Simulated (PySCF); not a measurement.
Someone meant to run B3LYP/6-31+G*, IEF-PCM(water) in PySCF on C₂H₇B, singlet, at a GFN2-xTB geometry.

PySCF was given this input:
```python
from pyscf import gto, scf, dft, solvent

mol = gto.M(
    atom='''
B    -0.32960737   -0.46433755    0.02902187
H    -1.00848811   -1.42071734    0.08879719
C     1.10491209   -0.50218458    0.66878393
H     1.11827030   -1.00161341    1.63596923
H     1.57301423    0.47277188    0.78160674
H     1.75461731   -1.09513994    0.02283895
C    -0.87862326    0.82097116   -0.68870862
H    -1.61438174    1.29269815   -0.03518667
H    -1.41022015    0.59032624   -1.61026310
H    -0.12250801    1.57064274   -0.90932353
''',
    basis='6-31+g*',
    verbose=3,
)

mf = dft.RKS(mol)
mf.xc = 'b3lyp'
mf = mf.PCM()
mf.with_solvent.method = 'IEFPCM-SMD'
mf.with_solvent.eps = 78.3553
mf.kernel()
```

The log (banner, timings and long lists left out):

```
WARN: PCM is an experimental feature. It is still in testing.
Features and APIs may be changed in the future.

Traceback (most recent call last):
  File "input.py", line 25, in <module>
  File "<string>", line 2, in kernel
  File "site-packages/pyscf/scf/hf.py", line 2099, in scf
  File "site-packages/pyscf/scf/hf.py", line 132, in kernel
  File "site-packages/pyscf/solvent/_attach_solvent.py", line 88, in get_veff
  File "site-packages/pyscf/solvent/ddcosmo.py", line 764, in kernel
  File "site-packages/pyscf/solvent/pcm.py", line 470, in _get_vind
  File "site-packages/pyscf/solvent/pcm.py", line 445, in build
RuntimeError: Unknown implicit solvent model: IEFPCM-SMD
```

What went wrong, and how is it mended?

The model's name is misspelt. The run stops with an error: `RuntimeError: Unknown implicit solvent model: IEFPCM-SMD`. Mend: 'IEF-PCM'.
```diff
 mf = mf.PCM()
-mf.with_solvent.method = 'IEFPCM-SMD'
+mf.with_solvent.method = 'IEF-PCM'
 mf.with_solvent.eps = 78.3553
```
The mended run converges to -105.28242 Eh.
